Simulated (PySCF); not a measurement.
A TDDFT job was run through a driver script with this input:

```
{"job": {"kind": "uv", "xc": "CAM-B3LYP", "basis": "def2-SVPD", "ip": false, "nstates": 15}, "charge": 0, "multiplicity": 1}
Cu    -0.004164    -0.018691    -2.534444
C      0.014221    -0.017816    -0.648705
N     -0.805683     0.650982     0.195052
C     -0.508742     0.423989     1.520859
C      0.547344    -0.430915     1.524502
N      0.837420    -0.675755     0.199942
H     -1.546478     1.252956    -0.139963
H     -1.060319     0.874824     2.340527
H      1.102392    -0.872276     2.346856
H      1.578608    -1.279775    -0.130253
Cl    -0.056539     0.006977    -4.643483
```

Output:

```
coarse grid: 49424 points
cycle   1  E = -2326.1362725442  dE =  1.154e+00  |g| = 1.728e+00  |ddm| = 7.141e+00
cycle   2  E = -2325.6384792977  dE =  4.978e-01  |g| = 2.292e+00  |ddm| = 1.572e+01
cycle   3  E = -2326.5115639651  dE = -8.731e-01  |g| = 2.567e-01  |ddm| = 1.333e+01
cycle   4  E = -2326.5198777738  dE = -8.314e-03  |g| = 6.686e-02  |ddm| = 5.578e-01
cycle   5  E = -2326.5208744343  dE = -9.967e-04  |g| = 1.159e-02  |ddm| = 1.422e-01
cycle   6  E = -2326.5208976944  dE = -2.326e-05  |g| = 6.200e-03  |ddm| = 5.371e-02
cycle   7  E = -2326.5209054454  dE = -7.751e-06  |g| = 2.720e-03  |ddm| = 1.728e-02
final grid: 101880 points
cycle   8  E = -2326.5208618878  dE =  2.855e-06  |g| = 5.581e-03  |ddm| = 1.960e-02
cycle   9  E = -2326.5208436284  dE =  1.826e-05  |g| = 1.307e-02  |ddm| = 4.070e-02
cycle  10  E = -2326.5208661151  dE = -2.249e-05  |g| = 3.214e-04  |ddm| = 2.961e-02
cycle  11  E = -2326.5208661375  dE = -2.242e-08  |g| = 8.709e-05  |ddm| = 3.984e-04
cycle  12  E = -2326.5208661413  dE = -3.844e-09  |g| = 3.437e-05  |ddm| = 4.050e-04
cycle  13  E = -2326.5208661417  dE = -3.665e-10  |g| = 5.314e-06  |ddm| = 1.305e-04
converged SCF energy = -2326.5208661417

Static polarisability (au): isotropic 86.213, principal 59.877 79.956 118.807

Singlet excitations
state   eV       nm        f      main configurations
  1   4.7433    261.4   0.02568   H-2->L 0.92
  2   4.9399    251.0   0.00003   H-1->L 0.78, H-7->L 0.19
  3   5.0596    245.0   0.14988   H->L 0.72, H-5->L 0.08
  4   5.3344    232.4   0.00020   H-3->L 0.94
  5   5.3521    231.7   0.00285   H-4->L 0.96
  6   5.5197    224.6   0.01166   H->L+1 0.40, H->L+2 0.29, H->L+4 0.10
  7   5.5427    223.7   0.00781   H->L+2 0.46, H->L+1 0.25
  8   5.6306    220.2   0.00320   H-1->L+1 0.49, H-1->L+4 0.17, H-2->L+2 0.11
  9   5.7139    217.0   0.08271   H-2->L+2 0.63, H-1->L+1 0.11, H-2->L+5 0.08
 10   5.7243    216.6   0.03612   H-1->L+2 0.44, H-2->L+1 0.27
 11   6.0767    204.0   0.12971   H-2->L+1 0.46, H-1->L+2 0.27, H->L 0.14
 12   6.1991    200.0   0.00151   H-3->L+2 0.72, H-3->L+5 0.14
 13   6.2347    198.9   0.01230   H-4->L+2 0.68, H-4->L+5 0.13
 14   6.3094    196.5   0.00000   H-3->L+1 0.59, H-3->L+4 0.19
 15   6.3167    196.3   0.00045   H-4->L+1 0.59, H-4->L+4 0.19

Triplet excitations (Tamm-Dancoff, eV): 4.3353 4.4747 4.7079 4.8620
```

Theory: PySCF, TDDFT CAM-B3LYP/def2-SVPD, vertical, gas phase, core orbitals frozen in the response. Geometry: PBE0-D3(BJ)/def2-SVP; no solvent, vibrations or thermal averaging.

Question: What share of the summed oscillator strength falls to the strongest level in this window?

Answer: State 3 at 245 nm: 0.1499 of 0.4641, or 32%.

Question: How many basis functions and electrons does this run hold?

Answer: 193 basis functions for 82 electrons in 41 doubly occupied orbitals.

Question: How much of the mean polarisability do the listed states account for?

Answer: The sum over states Σ f/ΔE² (ΔE in hartree) gives 11.37 au, 13% of the total; the rest comes from higher roots of the same response equations.

Question: Which orbital energies lie behind H and L?

Answer: HOMO -7.76 eV and LUMO 0.32 eV, a gap of 8.08 eV; state 1 differs from that by -3.33 eV.

Question: What is the polarisability anisotropy, √(½[(α1 − α2)² + (α2 − α3)² + (α3 − α1)²])?

Answer: 51.89 au.

Question: Which species is it?

Answer: Cu(IH)Cl, `[Cl][Cu]<-[c-]1[nH]cc[nH+]1` (C3H4ClCuN2).

The SCF starts on a coarse grid; the energy jumps when the final grid takes over, and dE counts afresh there. H and L stand for HOMO and LUMO.

The run took 67 s (with the writing of density and orbital grids) on one thread of an Arm Neoverse V1, shared host, and the process peaked at 0.95 GiB of memory.
